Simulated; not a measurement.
# Isomers

Structures of C₂H₃BN (charge -1), singlet, relaxed at PBE0-D4/def2-TZVPD (vibrations not checked; lower isomers may exist, and structures with a doubtful reference or unclear bonds are left out). Computed with an electronic-structure code (basis: def2-TZVPPD); correlated methods freeze the cores. B3LYP uses VWN-RPA correlation.

Q: Rank them by CCSD(T) energy, lowest first, and give each one's height above the lowest. Links in brackets join atoms within 1.22 times the sum of their covalent radii (1.1 for two metals). (An estimate is asked for; the value comes from the calculation.)
A.
C₂H₃BN ([CH2][N]1[B][CH]1), total charge -1
```
7
angstrom
C -0.1045 0.6697 -0.1158
N 0.4172 -0.4855 0.1655
B 1.5986 -1.5041 0.3123
C 0.1576 -1.7229 0.5815
H -0.8017 -2.1559 0.8487
H -1.1757 0.8375 -0.0172
H 0.5493 1.4677 -0.4522
```
B.
C₂H₃BN ([BH3][N]1[C][C]1), total charge -1
```
7
angstrom
C 1.3218 -1.1177 0.9217
N 0.2960 -0.6027 0.2458
B -0.3662 0.6873 -0.2975
C 0.2365 -1.9276 0.3579
H -1.3940 0.3883 -0.8825
H -0.5720 1.4049 0.6708
H 0.4547 1.2133 -1.0352
```
C.
C₂H₃BN ([BH2][N][C][CH]), total charge -1
```
7
angstrom
B -0.9831 1.1379 0.1385
N -0.6722 -0.1694 0.4332
C 0.3871 -0.8282 0.0813
C 1.3491 -1.5341 -0.1997
H -0.2579 1.8702 -0.5252
H -2.0283 1.6206 0.5454
H 2.2053 -2.0971 -0.4735
```

A: Computed: C (0.000 eV), B (2.360 eV), A (2.692 eV). Heights count from the lowest.

Q: Do PBE-D4, r2SCAN-D4, PBE0-D4, B3LYP-D4, wB97M-V, HF, MP2 give the same order? (Judge from chemistry; the calculation decides.)

A: By the calculation: Lowest first: PBE-D4 C < A < B. The others agree with CCSD(T).

T1 diagnostic: at most 0.018. The restricted Hartree–Fock reference is unstable towards an unrestricted one at one or more of these structures.

For scale, one of the runs: CCSD(T)/def2-TZVPPD, 199 basis functions, launched by `dft run in.yaml --threads 2 --pin off --events-out ev --progress --plain --max-ram 4352MiB`. The run took 52 s on 2 CPU threads of an Arm Neoverse V1 (shared host), with 2.5 GiB of host memory at its peak.
